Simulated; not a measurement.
Sg7+, configuration [Rn] 5f13 (the NIST ground configuration). Calculated with a radial shooting solver on a logarithmic mesh with Libxc functionals: Dirac Kohn-Sham, PBE, spin-unpolarised, spherical densities, finite nucleus; open shells are shared between the two j in proportion to 2j + 1; Fermi nuclear charge, rms radius 5.97 fm (estimated from 0.836 A^(1/3) + 0.57 fm). Some entries of the table are withheld. Estimate them.

orbital,occ.,eigenvalue (hartree),<1/r> (bohr^-1),r(max) (bohr)
1s1/2,2,-6071.353,162.6,0.006081
2s1/2,2,-1204.112,42.71,0.03845
2p1/2,2,-1169.902,42.99,0.02596
2p3/2,4,-876.9876,26.91,0.03693
3s1/2,2,-319.8102,15.19,0.1098
3p1/2,2,-303.4411,(1),0.1004
3p3/2,4,-233.5198,(2),0.1218
3d3/2,4,(3),10.79,(4)
3d5/2,6,(5),10.07,(6)
4s1/2,2,-90.68193,6.496,0.2431
4p1/2,2,-82.84870,6.404,0.2377
4p3/2,4,-63.37681,4.944,0.2774
4d3/2,4,-51.11316,4.775,0.2635
4d5/2,6,-47.79359,4.522,0.2741
4f5/2,6,-31.64991,4.299,(7)
4f7/2,8,-30.69717,4.204,(8)
5s1/2,2,-24.55204,2.980,0.4888
5p1/2,2,-21.17590,(9),0.4956
5p3/2,4,-15.85672,(10),0.5723
5d3/2,4,-10.92202,2.098,(11)
5d5/2,6,-10.14502,1.995,(12)
6s1/2,2,-6.56246,1.298,0.9926
6p1/2,2,-5.42546,1.193,1.052
5f5/2,5.57143,-4.49172,1.580,0.6928
6p3/2,4,-4.37934,0.9722,1.237
5f7/2,7.42857,-4.34808,1.541,0.7066

Answer. 
(1) 3p1/2 <1/r> (bohr^-1): 15.16
(2) 3p3/2 <1/r> (bohr^-1): 10.88
(3) 3d3/2 eigenvalue (hartree): -207.8614
(4) 3d3/2 r(max) (bohr): 0.09254
(5) 3d5/2 eigenvalue (hartree): -195.1145
(6) 3d5/2 r(max) (bohr): 0.09793
(7) 4f5/2 r(max) (bohr): 0.2262
(8) 4f7/2 r(max) (bohr): 0.2307
(9) 5p1/2 <1/r> (bohr^-1): 2.873
(10) 5p3/2 <1/r> (bohr^-1): 2.308
(11) 5d3/2 r(max) (bohr): 0.5977
(12) 5d5/2 r(max) (bohr): 0.6205

Run time: the run behind this needed 0.18 s on one thread (processor not recorded).
